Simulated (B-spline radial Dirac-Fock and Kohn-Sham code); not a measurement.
Th: non-radiative channels of the 3s vacancy

System: neutral thorium, configuration 1s2 2s2 2p6 3s2 3p6 3d10 4s2 4p6 4d10 4f14 5s2 5p6 5d10 6s2 6p6 6d2 7s2.

The run's input, task.json:

```json
{"items": [{
  "Z": 90,
  "q": 0,
  "cfg": [[1, 0, 2], [2, 0, 2], [2, 1, 6], [3, 0, 2], [3, 1, 6], [3, 2, 10], [4, 0, 2], [4, 1, 6], [4, 2, 10], [4, 3, 14], [5, 0, 2], [5, 1, 6], [5, 2, 10], [6, 0, 2], [6, 1, 6], [6, 2, 2], [7, 0, 2]],
  "A": 232,
  "rrms": 5.7848,
  "do": ["binding", "quiet", "decay"],
  "holes": ["K", "L1", "L2", "L3", "M1", "M2", "M3", "M4", "M5", "N1", "N2", "N3", "N4", "N5", "N6", "N7"]
}]}
```

Launch: `python xray_run.py task.json out`

Model: independent-particle rates on relativistic LDA orbitals of the hole state (multipoles up to L = 3, Coulomb Auger matrix elements, transition energies from Dirac-Fock). Program: a B-spline atomic structure program. Kinetic energies are configuration averages from the vacuum level; the two-hole energies are estimated from single-hole states.

| transition | kinetic energy (eV) | width (meV) | share (%) |
| --- | --- | --- | --- |
| M1-M2O1 | 22.25 | 297 | 1.5 |
| M1-M2O2 | 86.20 | 306 | 1.6 |
| M1-M3N3 | 113.8 | 922 | 4.8 |
| M1-M2O3 | 134.0 | 375 | 1.9 |
| M1-M2O5 | 238.6 | 267 | 1.4 |
| M1-M4N1 | 306.1 | 524 | 2.7 |
| M1-M3N5 | 405.6 | 530 | 2.7 |
| M1-M5N1 | 465.0 | 719 | 3.7 |
| M1-M3N6 | 740.9 | 4120 | 21.4 |
| M1-M3N7 | 751.4 | 5020 | 26.0 |
| M1-M5N3 | 831.6 | 235 | 1.2 |
| M1-M3O2 | 869.8 | 236 | 1.2 |
| M1-M5N4 | 1084.8 | 259 | 1.3 |
| M1-M5N5 | 1124.8 | 352 | 1.8 |
| M1-M5N6 | 1459.9 | 236 | 1.2 |
| M1-M5N7 | 1471.2 | 357 | 1.8 |

Coster-Kronig rates are the weakest part of this model and often come out 1.5 to 2.5 times too large. The listed channels hold 76 % of the non-radiative rate. Summed by principal shells, of 19.3 eV in all: MMN 75.7 %, MMO 14.1 %, MNN 6.3 %, MMP 1.9 %, MNO 1.5 %, MNP 0.2 %.

Values without a named source are computed, but for edge energies of neutral atoms, which are taken from tables.
